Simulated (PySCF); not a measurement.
# Spinor energies of No⁶⁰⁺ (nobelium, charge +60)

Start: [Kr] 4d6; 4d3/2 filled at m_j = -3/2, -1/2, +1/2, +3/2; 4d5/2 filled at m_j = +3/2, +5/2. Calculated with PySCF 2.14 in an uncontracted even-tempered set (16 s from 11 bohr⁻², ratio 2.8; 14 p from 14 bohr⁻², ratio 2.8; 9 d from 14 bohr⁻², ratio 2.8; 3 f from 54 bohr⁻², ratio 3): generalised Hartree-Fock with the X2C-1e Hamiltonian and a Gaussian nucleus; one run each with spin-orbit coupling (SO) switched off, then screened by Boettger's factors.

| spinor shell | electrons | ε, spin-free (eV) | ε, screened SO (eV) | weight of nominal j (screened SO) | rms radius, screened SO (bohr) |
| --- | --- | --- | --- | --- | --- |
| 1s1/2 | 2 | -153696.9 | -153533.2 | 1.000 | 0.0129 |
| 2s1/2 | 2 | -32892.1 | -32836.1 | 1.000 | 0.0525 |
| 2p1/2 | 2 | -26988.4 | -31878.3 | 1.000 | 0.0435 |
| 2p3/2 | 4 | -26988.4 | -25394.8 | 1.000 | 0.0544 |
| 3s1/2 | 2 | -11102.6 | -11081.5 | 1.000 | 0.134 |
| 3p1/2 | 2 | -9466.3 | -10651.5 | 1.000 | 0.126 |
| 3p3/2 | 4 | -9466.3 | -9059.5 | 1.000 | 0.147 |
| 3d3/2 | 4 | -8251.2 | -8428.2 | 1.000 | 0.126 |
| 3d5/2 | 6 | -8251.2 | -8117.1 | 1.000 | 0.131 |
| 4s1/2 | 2 | -5061.1 | -5053.0 | 1.000 | 0.280 |
| 4p1/2 | 2 | -4473.9 | -4875.2 | 1.000 | 0.273 |
| 4p3/2 | 4 | -4473.9 | -4332.9 | 1.000 | 0.307 |
| 4d3/2 | 4 | -4012.1 | -4064.7 | 0.999 | 0.290 |
| 4d5/2 | 2 | -4012.1 | -3963.5 | 0.999 | 0.299 |

| quantity | spin-free | screened SO |
| --- | --- | --- |
| E (hartree) | -33663.87604 | -33848.20801 |
| M_J | 4 | 4 |
| ⟨J²⟩ | 20.000 | 20.002 |
| ⟨L²⟩ | 6.000 | 14.151 |
| ⟨S²⟩ | 6.000 | 2.937 |

Each row is a mean over spinors that exchange with the open shell spreads, by up to 30.186 eV (4p3/2).

Breit and QED terms are absent; they matter most for the inner s and p1/2 levels.

Densities and radii are taken from the X2C orbitals without a picture-change correction, which distorts them close to the nucleus.

Without spin-orbit coupling the j labels of p, d and f shells carry no meaning; the spin-free column gives the mean over the occupied spinors of each nl shell.

Run times: of two timed runs behind this, the shorter took 8.7 s of wall time and the longer 20 s, on one thread of Arm Neoverse V1. The hosts were shared with other jobs, which can slow a run. Work shared with other runs, such as the integrals, isn't counted.
